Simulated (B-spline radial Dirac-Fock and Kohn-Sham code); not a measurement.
## Photoabsorption cross section of Pu by shell

System: neutral plutonium in the configuration [Rn] 5f6 7s2.

The computed values come from a radial B-spline solver: Dirac-Hartree-Slater photoionisation with all multipoles and Dirac-Fock thresholds.

Computed thresholds (eV): K 121784.0, L1 23116.0, L2 22269.2, L3 18058.8, M1 5943.5, M2 5560.3, M3 4576.4, M4 3976.6, M5 3781.9, N1 1569.2, N2 1394.8, N3 1133.2, N4 855.7, N5 807.9, N6 440.9, N7 428.7, O1 359.9, O2 289.2, O3 226.7, O4 120.4, O5 111.0, O6 4.67, O7 3.67, P1 56.23, P2 33.82, P3 23.64, Q1 4.93.

```
photon energy (eV)  total (b)  K (%)  L (%)  M (%)  N (%)  O (%)  P (%)  Q (%)  tabulated (b)
             21.22  6.310e+06      –      –      –      –   96.1      –    3.9              –
             40.81  2.134e+07      –      –      –      –   59.0   40.8    0.2              –
                60  1.577e+07      –      –      –      –   81.4   18.5    0.1              –
                80  1.036e+07      –      –      –      –   88.2   11.6    0.1              –
               100  5.902e+06      –      –      –      –   88.7   11.2    0.1              –
               150  4.250e+06      –      –      –      –   93.7    6.2    0.1              –
               200     999700      –      –      –      –   84.1   15.4    0.4              –
               300     820000      –      –      –      –   89.6   10.1    0.3              –
               400     741600      –      –      –      –   92.2    7.6    0.2              –
               600  4.419e+06      –      –      –   87.1   12.1    0.7    0.0              –
               800  3.406e+06      –      –      –   87.6   11.7    0.7    0.0              –
              1000  2.845e+06      –      –      –   88.8   10.6    0.6    0.0      2.851e+06
            1253.6  2.019e+06      –      –      –   88.7   10.7    0.6    0.0      2.006e+06
            1486.9  1.466e+06      –      –      –   88.2   11.2    0.6    0.0      1.459e+06
              2000     809700      –      –      –   87.2   12.1    0.7    0.0         803500
            2984.4     335900      –      –      –   85.3   13.7    0.9    0.0         332500
              4000     567600      –      –   69.8   25.4    4.5    0.3    0.0              –
            5414.7     310400      –      –   73.2   22.3    4.2    0.3    0.0         310000
              6000     266400      –      –   75.6   20.2    3.9    0.3    0.0         265000
            8047.8     129300      –      –   75.3   20.1    4.1    0.4    0.0         128400
            9251.7      91190      –      –   75.3   20.1    4.2    0.4    0.0          90560
             12000      47090      –      –   75.2   20.0    4.4    0.5    0.0          46800
             15000      26550      –      –   75.0   20.0    4.5    0.5    0.0          26480
           17479.3      17910      –      –   74.8   20.0    4.6    0.6    0.0          17830
           22162.9      22380      –   56.8   32.3    8.6    2.0    0.3    0.0              –
             30000      16900      –   74.2   19.2    5.1    1.2    0.2    0.0          16990
             40000       8027      –   74.7   18.9    5.1    1.2    0.2    0.0           8046
           59318.2       2838      –   75.0   18.6    5.0    1.2    0.2    0.0           2844
             80000       1275      –   75.1   18.4    5.0    1.2    0.2    0.0           1278
            100000      699.4      –   75.2   18.4    5.0    1.2    0.2    0.0          701.3
            150000      998.5   76.5   17.7    4.3    1.2    0.3    0.1    0.0           1009
            200000      479.6   77.3   17.1    4.2    1.1    0.3    0.1    0.0          485.5
```

Tabulated values: Elam, Ravel and Sieber (2002) photoabsorption table (xraylib 4.2).

Task: With what power of the photon energy does the total fall between 150000 and 200000 eV?

Result: As E^-2.55. The non-relativistic Born limit for an s electron far above threshold is E^-3.5; near threshold and at relativistic energies the fall is slower.
